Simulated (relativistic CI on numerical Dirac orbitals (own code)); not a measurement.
What each ingredient does to the levels of Cf97+

Base calculation: Dirac-Coulomb-Breit CI, separate exchange-only KLI orbitals for each configuration, a model potential for QED.

CI space: 1s, 2s, 2p, 3s, 3p, 3d, 4s, 4p, 4d, 4f, 5s, 5p, 5d, 5f, 5g, 6s, 6p, 6d. Levels of other configurations are missing.

Variants: (1) QED terms removed; (2) non-relativistic limit. Shifts of the energy above 1s 2S_1/2, in eV, for the lowest level and the first level of each name with at least 55 % of one term (blank where a level changes its place among those of its configuration and J or its character, or is not in the variant):

| Level | Base | Δ(1) | Δ(2) |
| --- | --- | --- | --- |
| 1s 2S_1/2 | 0 | 0 | 0 |
| 2p 2P°_1/2 | 113129 | +316 | -15147 |
| 2s 2S_1/2 | 113242 | +266 | -15258 |
| 2p 2P°_3/2 | 119356 | +317 | -21374 |
| 3p 2P°_1/2 | 136087 | +328 | -19957 |
| 3s 2S_1/2 | 136120 | +313 | -19989 |
| 3d 2D_3/2 | 137941 | +332 | -21811 |
| 3p 2P°_3/2 | 137945 | +328 | -21815 |
| 3d 2D_5/2 | 138394 | +331 | -22264 |
| 4p 2P°_1/2 | 143837 | +331 | -21355 |
| 4s 2S_1/2 | 143851 | +324 | -21369 |
| 4d 2D_3/2 | 144608 | +332 | -22126 |
| 4p 2P°_3/2 | 144609 | +330 | -22127 |
| 4f 2F°_5/2 | 144800 | +332 | -22319 |

Cost: 3 timed runs behind this took 0.2 to 1.4 s of wall time each, on one thread (processor not recorded).
